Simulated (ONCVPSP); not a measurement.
**Before and after: ONCV potential for polonium**

ONCVPSP 4.0.1 input, shortened (lines: element, Z, core and valence counts, functional; n l f; lmax; l rc ep ncon nbas qcut; lloc lpopt rc5 dvloc0; l nproj debl; icmod fcfact rcfact), LDA (Perdew-Wang 92), scalar-relativistic:

```
  Po 84.00   12    3  -001012      upf
    1    0    2.00
    2    0    2.00
    2    1    6.00
    3    0    2.00
    3    1    6.00
    3    2   10.00
    4    0    2.00
    4    1    6.00
    4    2   10.00
    4    3   14.00
    5    0    2.00
    5    1    6.00
    5    2   10.00
    6    0    1.00
    6    1    5.00
    2
    0    1.60    0.00    3    8    3.20
    1    2.25    0.00    5    8    4.40
    2    1.25    0.00    3    8    8.40
    4    2    1.00    1.00
    0    2    1.70
    1    3    3.00
    2    3    3.70
    0    0.00    0.00
```

All-electron outer shells of the reference configuration (LDA (PZ), scalar-relativistic, ld1.x):

| shell | level (eV) | outermost node (bohr) | outermost maximum (bohr) |
| --- | --- | --- | --- |
| 5s | -173.82 | 0.43 | 0.76 |
| 5p | -107.95 | 0.47 | 0.83 |
| 5d | -34.90 | 0.50 | 0.99 |
| 6s | -18.19 | 0.95 | 1.77 |
| 6p | -6.44 | 1.10 | 2.27 |

Change: s: rc 2.26.

Cutoffs: the cutoffs (Ha) at which the residual kinetic energy of the hardest occupied pseudo-wave falls to 1 and 0.1 mHa per electron; they do not see the model core or the augmentation charge, which bear on the density cutoff. Errors are all-electron minus pseudo energies relative to the spin-unpolarised reference configuration.

**Question.** How do hardness, ghosts and transferability respond?

**Answer.** The potential gets softer (28 Ha and 65 Ha → 28 Ha and 38 Ha); both files keep a bound ghost (s); of the 4 tests that both files solve, the error grows in 3 and shrinks in 1 by more than 15 % and 0.3 meV (median size 16.4 → 47.1 meV). A larger radius leaves more room for a smooth pseudo-wave, so fewer plane waves are needed.

| quantity | base | changed |
| --- | --- | --- |
| cutoff, loose | 28 Ha | 28 Ha |
| cutoff, tight | 65 Ha | 38 Ha |
| loose cutoff by channel | s 23 Ha, p 6.9 Ha, d 28 Ha | s 8.0 Ha, p 6.9 Ha, d 28 Ha |
| bound ghosts | s | s |
| GHOST(+) flags under 300 eV | p at 135.4 eV | p at 135.4 eV |
| error for 5d10 6s2 6p4, meV [ΔE -11.57 eV] | -2.3 | -33 |
| error for 5d10 6s2 6p3, meV [ΔE -2.14 eV] | -10 | -42 |
| error for 5d10 6s2 6p2, meV [ΔE 15.14 eV] | -22 | -52 |
| error for 5d9 6s2 6p4, meV [ΔE 28.29 eV] | -104 | +73 |
| p: phases at 2.28 bohr within 0.05 rad from the reference energy up to (Ha; the scan ends near 5) | 4.9 | 4.9 |
| d: phases at 1.27 bohr within 0.05 rad from the reference energy up to (Ha; the scan ends near 5) | to the end of the scan | to the end of the scan |

Base: The cutoffs count occupied waves only; projector 2 of the s channel, the hardest unoccupied one, needs 89 Ha at the loose tolerance. A true bound ghost makes a file unfit for plane-wave use even where its test errors are small: the radial tests pick states by their node count and pass the ghost by.

The phases are scanned on a grid, which can step over a narrow ghost, so a range of agreement may be shorter than given.

Of two timed runs behind this, the shorter took 8.2 s of wall time and the longer 8.7 s, on one thread (processor not recorded).
